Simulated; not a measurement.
Results of a calculation; reference values are marked as such.
Species: the berkelium ion Bk17+. Configuration: [Hg].

Code: a radial shooting solver on a logarithmic mesh with Libxc functionals. Model: non-relativistic Kohn-Sham, PBE, spin-polarised, spherical densities, point nucleus; relativity is left out, which matters for an element this heavy.

Energy parts (eV):
part                       energy
total                  -789653.00
kinetic                 789520.30
electron-nucleus      -1845586.85
Hartree                 278959.48
exchange-correlation    -12545.93

Orbitals (lengths in bohr, moments of r in powers of bohr):
\begin{tabular}{lrrrrr}
orbital & occ. & eigenvalue (eV) & <r^4> & <r> & <r^2> \\ \hline
1s & 2 & -112478.9 & 2.647e-07 & 0.01558 & 0.0003244 \\
2s & 2 & -20005.10 & 0.00004107 & 0.06509 & 0.004961 \\
2p & 6 & -19400.74 & 0.00002538 & 0.05485 & 0.003637 \\
3s & 2 & -5386.762 & 0.001297 & 0.1613 & 0.02963 \\
3p & 6 & -5088.044 & 0.001119 & 0.1528 & 0.02696 \\
3d & 10 & -4529.939 & 0.0007058 & 0.1321 & 0.02029 \\
4s & 2 & -1646.055 & 0.02393 & 0.3405 & 0.1302 \\
4p & 6 & -1505.459 & 0.02428 & 0.3388 & 0.1299 \\
4d & 10 & -1242.730 & 0.02440 & 0.3328 & 0.1269 \\
4f & 14 & -877.3316 & 0.02263 & 0.3149 & 0.1149 \\
5s & 2 & -609.6833 & 0.3528 & 0.6754 & 0.5077 \\
5p & 6 & -551.5907 & 0.4028 & 0.6951 & 0.5395 \\
5d & 10 & -447.4554 & 0.5413 & 0.7410 & 0.6174 \\
6s & 2 & -300.5983 & 3.739 & 1.232 & 1.679 \\
\end{tabular}

The highest occupied level is 6s at -300.60 eV. The density falls to 0.001 e/bohr^3 at r = 2.25 bohr. The electron density at the nucleus is 6.602e+05 e/bohr^3. Virial ratio -V/T = 2.00017.

Timing: the run behind this took 0.25 s of wall time on one thread (processor not recorded).
